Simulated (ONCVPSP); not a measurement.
**PBE ONCV dataset for astatine (At), scalar-relativistic all-electron reference.**

At, optimised norm-conserving Vanderbilt (ONCV), made with ONCVPSP 4.0.1 (PBE, scalar-relativistic). Core [Xe] 4f14, reference 5d10 6s2 6p5. Waves: 6s: rc 1.55 bohr, ncon 4, nbas 6, qcut 4.8 1/bohr, 2 projectors, debl 2.2 Ha; 6p: rc 2.15 bohr, ncon 4, nbas 8, qcut 3.8 1/bohr, 2 projectors, debl 3.1 Ha; 5d: rc 1.85 bohr, ncon 4, nbas 9, qcut 8 1/bohr, 2 projectors, debl 3.8 Ha. Local part: polynomial inside 1.05 bohr (lpopt 5, dvloc0 0 Ha). Core correction: Teter function, fcfact 4, rcfact 1.5.

All-electron outer shells of the reference configuration (PBE, scalar-relativistic, ld1.x):

```tsv
shell	level (eV)	outermost node (bohr)	outermost maximum (bohr)
5s	-186.52	0.43	0.74
5p	-116.83	0.46	0.82
5d	-39.62	0.49	0.97
6s	-19.37	0.93	1.70
6p	-6.67	1.07	2.19
```

Problem. Is a potential produced?

Solution. No. ONCVPSP 4.0.1 stopped with "test_data: must have ncon+3 <= nbas <= ncon+5, l= 0": the input breaks a rule of the program on the basis size: nbas must lie between ncon + 3 and ncon + 5.

The ONCVPSP run behind this lasted 0.01 s of wall time on one thread (processor not recorded).
